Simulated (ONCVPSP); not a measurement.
**What one change does to a pseudopotential (uranium (U), ONCV)**

uranium (U), optimised norm-conserving Vanderbilt (ONCV), made with ONCVPSP 4.0.1 (LDA (Perdew-Zunger), scalar-relativistic). Core [Xe] 4f14 5d10, reference 5f3 6s2 6p6 6d1.5 7s1.5. Waves: 6s+7s: rc 2.60 bohr, ncon 3, nbas 7, qcut 5.7 1/bohr, 2 projectors; 6p: rc 2.70 bohr, ncon 4, nbas 7, qcut 5.8 1/bohr, 1 projector; 6d: rc 4.00 bohr, ncon 4, nbas 8, qcut 3.2 1/bohr, 1 projector; 5f: rc 1.40 bohr, ncon 3, nbas 8, qcut 8.5 1/bohr, 2 projectors, debl 2.3 Ha. Local part: polynomial inside 1.00 bohr (lpopt 5, dvloc0 4 Ha). Core correction: polynomial model core, fcfact 0.7.

All-electron outer shells of the reference configuration (LDA (Perdew-Zunger), scalar-relativistic, ld1.x):

| shell | level (eV) | outermost node (bohr) | outermost maximum (bohr) |
| --- | --- | --- | --- |
| 5d | -98.58 | 0.43 | 0.80 |
| 6s | -47.64 | 0.78 | 1.35 |
| 6p | -22.96 | 0.89 | 1.61 |
| 7s | -4.25 | 1.75 | 3.46 |
| 5f | -3.07 | 0.44 | 1.07 |
| 6d | -2.24 | 1.07 | 2.44 |

Change: f: rc 1.36.

Cutoffs: the cutoffs (Ha) at which the residual kinetic energy of the hardest occupied pseudo-wave falls to 1 and 0.1 mHa per electron; they do not see the model core or the augmentation charge, which bear on the density cutoff. Errors are all-electron minus pseudo energies relative to the spin-unpolarised reference configuration.

**Question.** What does the change do?

**Answer.** The potential gets harder (46 Ha and 153 Ha → 58 Ha and 184 Ha); both files keep a bound ghost (d, p, s); the errors of the 4 common tests hardly move. A smaller radius makes the pseudo-wave follow the all-electron one further in, where it bends more sharply, so more plane waves are needed.

| quantity | base | changed |
| --- | --- | --- |
| cutoff, loose | 46 Ha | 58 Ha |
| cutoff, tight | 153 Ha | 184 Ha |
| loose cutoff by channel | s 9.6 Ha, p 8.4 Ha, d 3.7 Ha, f 46 Ha | s 9.6 Ha, p 8.4 Ha, d 3.7 Ha, f 58 Ha |
| bound ghosts | s, p, d | s, p, d |
| GHOST(+) flags under 300 eV | none | none |
| error for 5f3 6s2 6p6 6d1 7s2, meV [ΔE -0.98 eV] | +1.0 | +1.0 |
| error for 5f3 6s2 6p6 6d1 7s1, meV [ΔE 5.95 eV] | -2.1 | -2.1 |
| error for 5f3 6s2 6p6 6d1 7s0, meV [ΔE 18.29 eV] | -11 | -11 |
| error for 5f4 6s2 6p6 6d0 7s2, meV [ΔE -1.08 eV] | -110 | -112 |
| s: phases at 2.64 bohr within 0.05 rad from the reference energy up to (Ha; the scan ends near 5) | 3.0 | 3.0 |
| p: phases at 2.74 bohr within 0.05 rad from the reference energy up to (Ha; the scan ends near 5) | 0.2 | 0.2 |
| d: phases at 4.07 bohr within 0.05 rad from the reference energy up to (Ha; the scan ends near 5) | 0.4 | 0.4 |
| rms error of d²Exc/dni dnj with the model core, mHa | 0.84 | 0.82 |

 A true bound ghost makes a file unfit for plane-wave use even where its test errors are small: the radial tests pick states by their node count and pass the ghost by.

The phases are scanned on a grid, which can step over a narrow ghost, so a range of agreement may be shorter than given.

Of two timed runs behind this, the shorter took 7.4 s of wall time and the longer 8.2 s, on one thread (processor not recorded).
